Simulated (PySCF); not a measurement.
BrZn, charge -1, singlet, at a GFN2-xTB geometry of the parent state (such geometries of metal compounds can be far from the true shape) (a state made from the parent by changing its charge); PySCF with B3LYP/STO-3G.

Here is a job for PySCF.
```python
from pyscf import gto, scf, dft

mol = gto.M(
    atom='''
Zn   -0.00000000   -0.00000000   -1.31529867
Br    0.00000000    0.00000000    1.12739886
''',
    basis='sto-3g',
    charge=-1,
    verbose=4,
)

mf = dft.RKS(mol)
mf.xc = 'b3lyp'
mf.kernel()
mf.analyze()
```

What the program printed (banner, timings and long lists left out):

```
PySCF version 2.14.0

[INPUT] verbose = 4
[INPUT] num. atoms = 2
[INPUT] num. electrons = 66
[INPUT] charge = -1
[INPUT] spin (= nelec alpha-beta = 2S) = 0
[INPUT] symmetry False subgroup None
[INPUT] Mole.unit = angstrom
[INPUT] Symbol           X                Y                Z      unit          X                Y                Z       unit  Magmom
[...]
nuclear repulsion = 227.468225042992
number of shells = 16
number of NR pGTOs = 108
number of NR cGTOs = 36
basis = sto-3g
ecp = {}

******** <class 'pyscf.dft.rks.RKS'> ********
method = RKS
initial guess = minao
damping factor = 0
level_shift factor = 0
DIIS = <class 'pyscf.scf.diis.CDIIS'>
diis_start_cycle = 1
diis_space = 8
diis_damp = 0
SCF conv_tol = 1e-09
SCF conv_tol_grad = None
SCF max_cycles = 50
direct_scf = True
direct_scf_tol = 1e-13
XC library pyscf.dft.libxc version 7.1.2
    S. Lehtola, C. Steigemann, M. J. T. Oliveira, and M. A. L. Marques,  SoftwareX 7, 1–5 (2018)
XC functionals = b3lyp
    P. J. Stephens, F. J. Devlin, C. F. Chabalowski, and M. J. Frisch,  J. Phys. Chem. 98, 11623 (1994)
radial grids:
    Treutler-Ahlrichs [JCP 102, 346 (1995); DOI:10.1063/1.469408] (M4) radial grids

becke partition: Becke, JCP 88, 2547 (1988); DOI:10.1063/1.454033
pruning grids: <function nwchem_prune>
grids dens level: 3
symmetrized grids: False
atomic radii adjust function: <function treutler_atomic_radii_adjust>
small_rho_cutoff = 0
Set gradient conv threshold to 3.16228e-05
Initial guess from minao.
tot grids = 41064
init E= -4299.04085139009

WARN: HOMO -0.121363778571686 == LUMO -0.120802549298114

cycle= 1 E= -4298.34452412961  delta_E= 0.696  |g|= 1.43  |ddm|= 5.83
[...]
cycle= 2 E= -4295.99823763628  delta_E= 2.35  |g|= 1.68  |ddm|= 5.77
[...]
cycle= 3 E= -4303.26654940534  delta_E= -7.27  |g|= 1.03  |ddm|=  5.8
[...]
cycle= 4 E= -4299.14726832155  delta_E= 4.12  |g|= 2.18  |ddm|=  5.4
[...]
cycle= 5 E= -4302.871086963  delta_E= -3.72  |g|= 1.45  |ddm|= 5.94
[...]
cycle= 6 E= -4303.31961942773  delta_E= -0.449  |g|= 1.04  |ddm|= 1.07
[...]
cycle= 7 E= -4303.32924633261  delta_E= -0.00963  |g|= 1.03  |ddm|= 0.0509
[...]
cycle= 8 E= -4303.36982579622  delta_E= -0.0406  |g|= 0.998  |ddm|= 0.208
[...]
cycle= 9 E= -4303.43656536489  delta_E= -0.0667  |g|= 0.936  |ddm|= 0.524
[...]
cycle= 10 E= -4298.2203862844  delta_E= 5.22  |g|= 1.19  |ddm|= 6.05
[...]
cycle= 11 E= -4298.30318896457  delta_E= -0.0828  |g|= 1.36  |ddm|= 0.159
[...]
cycle= 12 E= -4303.48082471276  delta_E= -5.18  |g|= 0.91  |ddm|= 6.05
[...]
cycle= 13 E= -4302.648573634  delta_E= 0.832  |g|= 1.66  |ddm|= 1.35
[...]
cycle= 14 E= -4302.30715038949  delta_E= 0.341  |g|= 1.93  |ddm|= 0.367
[...]
cycle= 15 E= -4301.16808856536  delta_E= 1.14  |g|= 2.53  |ddm|= 0.951
[...]
cycle= 16 E= -4303.02881270437  delta_E= -1.86  |g|= 1.31  |ddm|=  1.8
[...]
cycle= 17 E= -4303.1507487919  delta_E= -0.122  |g|= 1.19  |ddm|= 0.292
[...]
cycle= 18 E= -4303.12060363375  delta_E= 0.0301  |g|= 1.22  |ddm|= 0.0739
[...]
cycle= 19 E= -4300.6497116873  delta_E= 2.47  |g|= 2.69  |ddm|=  2.3
[...]
cycle= 20 E= -4297.76736338207  delta_E= 2.88  |g|= 0.601  |ddm|= 6.34
[...]
cycle= 21 E= -4303.38868903178  delta_E= -5.62  |g|= 0.898  |ddm|= 6.29
[...]
cycle= 22 E= -4303.37660078649  delta_E= 0.0121  |g|= 0.914  |ddm|= 0.0976
[...]
cycle= 23 E= -4297.86489817452  delta_E= 5.51  |g|= 0.977  |ddm|= 6.24
[...]
cycle= 24 E= -4297.95345523895  delta_E= -0.0886  |g|= 1.21  |ddm|= 0.185
[...]
cycle= 25 E= -4301.92660340406  delta_E= -3.97  |g|= 2.15  |ddm|= 6.32
[...]
cycle= 26 E= -4302.88575329754  delta_E= -0.959  |g|= 1.43  |ddm|= 1.12
[...]
cycle= 27 E= -4303.69192312903  delta_E= -0.806  |g|= 0.755  |ddm|= 1.74
[...]
cycle= 28 E= -4303.6330480133  delta_E= 0.0589  |g|= 0.735  |ddm|= 0.285
[...]
cycle= 29 E= -4301.89936103942  delta_E= 1.73  |g|= 1.72  |ddm|= 4.56
[...]
cycle= 30 E= -4303.54968402088  delta_E= -1.65  |g|= 0.74  |ddm|= 4.63
[...]
cycle= 31 E= -4300.75868699002  delta_E= 2.79  |g|= 2.47  |ddm|= 5.05
[...]
cycle= 32 E= -4302.54831401487  delta_E= -1.79  |g|= 0.911  |ddm|= 2.28

WARN: HOMO 0.689418021960629 == LUMO 0.689435193877372

cycle= 33 E= -4298.06874801091  delta_E= 4.48  |g|= 0.17  |ddm|= 4.36
[...]
cycle= 34 E= -4297.09861327026  delta_E= 0.97  |g|= 2.32  |ddm|= 6.11
[...]
cycle= 35 E= -4296.32094831842  delta_E= 0.778  |g|= 1.92  |ddm|= 0.764
[...]
cycle= 36 E= -4296.50438885573  delta_E= -0.183  |g|= 2.03  |ddm|= 0.204
[...]
cycle= 37 E= -4296.34118600155  delta_E= 0.163  |g|= 1.93  |ddm|= 0.174
[...]
cycle= 38 E= -4295.97966837799  delta_E= 0.362  |g|= 1.66  |ddm|= 0.452
[...]
cycle= 39 E= -4295.96131943478  delta_E= 0.0183  |g|= 1.63  |ddm|= 0.0258
[...]
cycle= 40 E= -4297.60942664523  delta_E= -1.65  |g|= 2.53  |ddm|= 1.57
[...]
cycle= 41 E= -4297.36643584208  delta_E= 0.243  |g|= 2.44  |ddm|= 0.192

WARN: HOMO 2.90532859824065 == LUMO 2.90532859824582

cycle= 42 E= -4297.81836873313  delta_E= -0.452  |g|= 0.315  |ddm|= 6.14
[...]
cycle= 43 E= -4303.32513959472  delta_E= -5.51  |g|= 1.08  |ddm|= 5.83
[...]
cycle= 44 E= -4303.36096054795  delta_E= -0.0358  |g|= 1.05  |ddm|= 0.266
[...]
cycle= 45 E= -4303.37056676977  delta_E= -0.00961  |g|= 1.05  |ddm|= 0.407
[...]
cycle= 46 E= -4303.40509136736  delta_E= -0.0345  |g|= 0.981  |ddm|= 0.304
[...]
cycle= 47 E= -4303.31554146246  delta_E= 0.0895  |g|= 0.989  |ddm|= 1.89
[...]
cycle= 48 E= -4302.67966105704  delta_E= 0.636  |g|= 0.754  |ddm|= 4.51
[...]
cycle= 49 E= -4303.50886951682  delta_E= -0.829  |g|= 0.751  |ddm|= 4.47
[...]
cycle= 50 E= -4303.99000304474  delta_E= -0.481  |g|= 0.813  |ddm|= 1.68
SCF not converged.
SCF energy = -4303.99000304474
**** SCF Summaries ****
Total Energy =                       -4303.990003044744299
Nuclear Repulsion Energy =             227.468225042991747
One-electron Energy =                -6511.911986593356232
Two-electron Energy =                 1980.453758505620499
Two-electron Coulomb Energy =         2144.928280677231214
DFT Exchange-Correlation Energy =     -164.474522171610801
HOMO-LUMO gap [eV] =                     0.110164091529034
**** MO energy ****
[...]
 ** Mulliken pop on meta-lowdin orthogonal AOs  **
 ** Mulliken pop  **
[...]
 ** Mulliken atomic charges  **
charge of    0Zn =     -0.55528
charge of    1Br =     -0.44472

WARN: System has nonzero charge -1; the dipole moment is origin-dependent.
Location of origin: [0. 0. 0.]

Dipole moment(X, Y, Z, Debye):  0.00000,  0.00000,  6.30355
```

Convergence was not reached.
